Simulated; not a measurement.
The numbers below are computed, except where a source is named.
Ionisation ladder of caesium, from Cs XXIII to Cs XLIV. Each ion is in the ground configuration listed by NIST, and IE = E(next ion) - E(this ion). Level of theory: scalar-relativistic Kohn-Sham, r2SCAN, spin-polarised, spherical densities, finite nucleus; open shells are filled with parallel spins first (spin-orbit coupling, left out, can overturn this in heavy ions); meta-GGA in the generalised Kohn-Sham scheme; Fermi nuclear charge, rms radius 4.8041 fm (a radial shooting solver on a logarithmic mesh with Libxc functionals).

| species | configuration | E (hartree) | IE, Delta-SCF (eV) | -e(HOMO) (eV) | HOMO | <r> HOMO (bohr) | IE, NIST (eV) | kind | error (eV) |
|---|---|---|---|---|---|---|---|---|---|
| Cs XXIII | [Ar] 3d10 4s2 4p3 | -7572.5982 | 712.78 | 696.23 | 4p up | 0.646 | 700 | theory | +12.8 |
| Cs XXIV | [Ar] 3d10 4s2 4p2 | -7546.4039 | 746.16 | 729.79 | 4p up | 0.640 | 753 | theory | -6.8 |
| Cs XXV | [Ar] 3d10 4s2 4p1 | -7518.9831 | 778.73 | 762.87 | 4p up | 0.635 | 791 | theory | -12.3 |
| Cs XXVI | [Ar] 3d10 4s2 | -7490.3651 | 878.56 | 864.46 | 4s | 0.614 | 875 | theory | +3.6 |
| Cs XXVII | [Ar] 3d10 4s1 | -7458.0787 | 917.63 | 903.41 | 4s up | 0.609 | 916.1 | semi-emp. | +1.5 |
| Cs XXVIII | [Ar] 3d10 | -7424.3565 | 1601.9 | 1562.4 | 3d | 0.265 | 1592 | theory | +9.9 |
| Cs XXIX | [Ar] 3d9 | -7365.4877 | 1682.8 | 1642.8 | 3d down | 0.262 | 1672 | theory | +10.8 |
| Cs XXX | [Ar] 3d8 | -7303.6441 | 1764.8 | 1724.3 | 3d down | 0.259 | 1757 | theory | +7.8 |
| Cs XXXI | [Ar] 3d7 | -7238.7881 | 1847.7 | 1806.8 | 3d down | 0.256 | 1848 | theory | -0.3 |
| Cs XXXII | [Ar] 3d6 | -7170.8860 | 1931.3 | 1890.1 | 3d down | 0.253 | 1936 | theory | -4.7 |
| Cs XXXIII | [Ar] 3d5 | -7099.9120 | 2049.7 | 2006.2 | 3d up | 0.249 | 2029 | theory | +20.7 |
| Cs XXXIV | [Ar] 3d4 | -7024.5868 | 2138.6 | 2094.7 | 3d up | 0.246 | 2137 | theory | +1.6 |
| Cs XXXV | [Ar] 3d3 | -6945.9932 | 2228.5 | 2184.1 | 3d up | 0.244 | 2230 | theory | -1.5 |
| Cs XXXVI | [Ar] 3d2 | -6864.0959 | 2319.3 | 2274.5 | 3d up | 0.242 | 2329 | theory | -9.7 |
| Cs XXXVII | [Ar] 3d1 | -6778.8645 | 2410.6 | 2365.6 | 3d up | 0.239 | 2422 | theory | -11.4 |
| Cs XXXVIII | [Ar] | -6690.2751 | 2716.8 | 2677.5 | 3p | 0.267 | 2683 | theory | +33.8 |
| Cs XXXIX | [Ne] 3s2 3p5 | -6590.4354 | 2796.9 | 2758.0 | 3p down | 0.266 | 2767 | theory | +29.9 |
| Cs XL | [Ne] 3s2 3p4 | -6487.6494 | 2875.5 | 2837.6 | 3p down | 0.264 | 2859 | theory | +16.5 |
| Cs XLI | [Ne] 3s2 3p3 | -6381.9772 | 2989.4 | 2948.7 | 3p up | 0.262 | 2945 | theory | +44.4 |
| Cs XLII | [Ne] 3s2 3p2 | -6272.1184 | 3072.2 | 3031.8 | 3p up | 0.260 | 3118 | theory | -45.8 |
| Cs XLIII | [Ne] 3s2 3p1 | -6159.2173 | 3153.3 | 3114.0 | 3p up | 0.258 | 3214 | theory | -60.7 |
| Cs XLIV | [Ne] 3s2 | -6043.3357 | 3396.6 | 3366.3 | 3s | 0.265 | 3392 | theory | +4.6 |

Reference values: NIST Atomic Spectra Database (exp. = measured, semi-emp. = semi-empirical, theory = theoretical value adopted there). The ionisation energy per charge of the ion left behind rises most, in proportion, at Cs XXVIII ([Ar] 3d10), from 33.986 to 57.211 eV. Open shells are spherical and high-spin; term and fine-structure splittings are not resolved. Spin-orbit splitting is averaged out at the scalar-relativistic level.

Run times: 23 timed runs behind this took 0.07 to 0.13 s of wall time each (median 0.1 s), on one thread (processor not recorded).
